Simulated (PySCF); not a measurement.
Compound: C6H4FNO2.
Atom-mapped SMILES: `[O:1]=[N+:2]([O-:3])[c:4]1[cH:5][cH:6][cH:7][cH:8][c:9]1[F:10]` (hydrogens: H11 on C5; H12 on C6; H13 on C7; H14 on C8)

Geometry (PBE0-D3(BJ)/def2-TZVP, Å), atoms numbered from 1 in this order:
```xyz
14
C6H4FNO2 angstrom
O      2.8587    1.0952    0.0526
N      2.3069    0.0419    0.2925
O      2.8558   -0.9586    0.6925
C      0.8580   -0.0031    0.1005
C      0.1703    1.2014    0.0612
C     -1.2018    1.2161   -0.0918
C     -1.8906    0.0172   -0.2219
C     -1.2105   -1.1874   -0.1999
C      0.1631   -1.2025   -0.0349
F      0.7766   -2.3729   -0.0438
H      0.7431    2.1139    0.1567
H     -1.7325    2.1592   -0.1108
H     -2.9668    0.0181   -0.3468
H     -1.7231   -2.1343   -0.3132
```

Computed at PBE0/pcSseg-2 (PySCF, non-relativistic), with Q(17O) = −0.0256 b, Q(14N) = 0.02044 b: O1, 17O (I = 5/2): χzz = 13.80 MHz, η = 0.583; N2, 14N (I = 1): χzz = -1.014 MHz, η = 0.980; O3, 17O (I = 5/2): χzz = 14.49 MHz, η = 0.494.

Q: Where would the pure quadrupole (NQR) lines of 17O at O1 fall for the rigid, isolated species?

A: From the eigenvalues of H = χ/[4I(2I − 1)] × [3Iz² − I(I + 1) + η(Ix² − Iy²)], steps between neighbouring levels, labelled as for η = 0: ±1/2↔±3/2 2.725 MHz, ±3/2↔±5/2 3.911 MHz (nitro oxygen).

Q: Find the zero-field quadrupole resonance frequencies of 14N at N2.

A: From ν± = (3/4)|χ|(1 ± η/3) and ν0 = |χ|η/2: ν+ 1.009 MHz, ν− 0.512 MHz, ν0 0.497 MHz (nitro nitrogen).

Q: Find the zero-field quadrupole resonance frequencies of 17O at O3.

A: From the eigenvalues of H = χ/[4I(2I − 1)] × [3Iz² − I(I + 1) + η(Ix² − Iy²)], steps between neighbouring levels, labelled as for η = 0: ±1/2↔±3/2 2.687 MHz, ±3/2↔±5/2 4.164 MHz (nitro oxygen).

In a crystal, neighbours and librations shift these lines. Geometry: PBE0-D3(BJ)/def2-TZVP; no solvent, vibrations or thermal averaging.

The run behind these numbers computed NMR shieldings as well. The run took 2.2 min wall, 4.9 min CPU on 2 threads, AMD EPYC (x86_64), shared host, and the process peaked at 2.7 GiB of memory.
